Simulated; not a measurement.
Results of a calculation; reference values are marked as such.
Cm I, 96 electrons, occupied as [Rn] 5f8 6d1 7s1 (not the ground configuration).

Code: a radial shooting solver on a logarithmic mesh with Libxc functionals. Model: scalar-relativistic Kohn-Sham, PBE, spin-unpolarised, spherical densities, point nucleus.

Energy parts (eV):
part                       energy
total                  -849694.00
kinetic                1020851.26
electron-nucleus      -2170935.16
Hartree                 314275.53
exchange-correlation    -13885.63

Orbitals (lengths in bohr, moments of r in powers of bohr; <r^-3> diverges for s and p1/2; r(max) is where P^2 peaks):
\begin{tabular}{lrrrrrr}
orbital & occ. & eigenvalue (eV) & <r^2> & <r> & r(max) & <r^-3> \\ \hline
1s & 2 & -128981.0 & 0.0002308 & 0.01277 & 0.007486 & - \\
2s & 2 & -24514.94 & 0.003430 & 0.05363 & 0.04511 & - \\
2p & 6 & -20019.37 & 0.003149 & 0.05065 & 0.03909 & 57120 \\
3s & 2 & -6272.782 & 0.02199 & 0.1385 & 0.1281 & - \\
3p & 6 & -5038.697 & 0.02404 & 0.1439 & 0.1321 & 14090 \\
3d & 10 & -4044.546 & 0.02010 & 0.1312 & 0.1082 & 1502 \\
4s & 2 & -1636.974 & 0.1006 & 0.2986 & 0.2846 & - \\
4p & 6 & -1234.980 & 0.1189 & 0.3237 & 0.3065 & 3790 \\
4d & 10 & -856.8671 & 0.1291 & 0.3351 & 0.3092 & 371.3 \\
4f & 14 & -464.9199 & 0.1250 & 0.3275 & 0.2663 & 84.52 \\
5s & 2 & -369.0040 & 0.4198 & 0.6130 & 0.5848 & - \\
5p & 6 & -242.2591 & 0.5385 & 0.6928 & 0.6525 & 940.6 \\
5d & 10 & -115.9951 & 0.7379 & 0.8061 & 0.7317 & 76.35 \\
5f & 8 & -2.7457 & 2.217 & 1.310 & 0.9247 & 7.930 \\
6s & 2 & -52.2707 & 2.058 & 1.356 & 1.236 & - \\
6p & 6 & -22.9911 & 3.339 & 1.718 & 1.500 & 139.9 \\
6d & 1 & -0.9436 & 21.18 & 4.043 & 2.474 & 2.549 \\
7s & 1 & -3.8371 & 19.06 & 4.086 & 3.398 & - \\
\end{tabular}

The highest occupied level is 6d at -0.944 eV. The density falls to 0.001 e/bohr^3 at r = 5.03 bohr. Summed over all electrons, <r^2> = 97.94 bohr^2, which gives a Langevin (diamagnetic) susceptibility term of -77.6 x 10^-6 cm^3/mol.

Time and hardware: the calculation behind this took 0.21 s (wall time) on one thread (processor not recorded).
